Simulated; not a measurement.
Species: the uranium ion U3+. Configuration: [Xe] 4f14 5d10 5f3 6s1.5 6p6 6f0.5 (fractional occupations, a model configuration).

Calculated with a radial shooting solver on a logarithmic mesh with Libxc functionals: Dirac Kohn-Sham, BLYP, spin-unpolarised, spherical densities, point nucleus; open shells fill j = l - 1/2 first.

Energy parts (hartree):
total: -28081.7462
kinetic: 34467.5787
electron-nucleus: -72455.4381
Hartree: 10385.3032
exchange-correlation: -479.1900

Orbitals (lengths in bohr, moments of r in powers of bohr):
orbital  occ.  eigenvalue (hartree)      <r>      <r^2>   <1/r>
1s1/2       2             -4258.202  0.01364  0.0002613   123.1
2s1/2       2             -796.0154  0.05648   0.003852   31.09
2p1/2       2             -767.4169  0.04575   0.002656   30.97
2p3/2       4             -626.6364  0.05599   0.003821   22.79
3s1/2       2             -201.6322   0.1471    0.02492   11.30
3p1/2       2             -188.6782   0.1382    0.02240   11.19
3p3/2       4             -156.2400   0.1566    0.02853   9.030
3d3/2       4             -135.8079   0.1351    0.02141   8.934
3d5/2       6             -129.2308   0.1405    0.02304   8.498
4s1/2       2             -52.07965   0.3199     0.1157   4.842
4p1/2       2             -46.25272   0.3183     0.1155   4.726
4p3/2       4             -37.79544   0.3549     0.1431   3.982
4d3/2       4             -28.53939   0.3517     0.1425   3.802
4d5/2       6             -26.98523   0.3626     0.1513   3.649
4f5/2       6             -14.82152   0.3521     0.1453   3.382
4f7/2       8             -14.41673   0.3575     0.1496   3.325
5s1/2       2             -12.31224   0.6675     0.4982   2.146
5p1/2       2             -10.05393   0.6948     0.5421   2.033
5p3/2       4              -8.05232   0.7740     0.6724   1.757
5d3/2       4              -4.75639   0.8678     0.8554   1.534
5d5/2       6              -4.45983   0.8959     0.9116   1.477
6s1/2     1.5              -2.69666    1.460      2.375  0.9131
6p1/2       2              -2.03316    1.618      2.932  0.8141
6p3/2       4              -1.68652    1.827      3.734  0.7059
5f5/2       3              -1.07485    1.372      2.268  0.9613
5f7/2       0              -1.04161    1.403      2.375  0.9393
6d3/2       0              -0.91525    2.456      6.812  0.5161
6d5/2       0              -0.88299    2.537      7.265  0.4980
7s1/2       0              -0.86814    3.234      11.59  0.3954
6f5/2     0.5              -0.38290    4.848      26.40  0.2615
6f7/2       0              -0.38024    4.892      26.88  0.2600

The highest occupied level is 6f5/2 at -10.419 eV. The configuration is held as typed, so some empty levels lie below it. Summed over all electrons, <r^2> = 63.07 bohr^2, which gives a Langevin (diamagnetic) susceptibility term of -50 x 10^-6 cm^3/mol. The density falls to 0.001 e/bohr^3 at r = 3.90 bohr.

Time and hardware: the run behind this needed 0.23 s on one thread of Arm Neoverse V2. The host was shared with other jobs, which can slow a run.
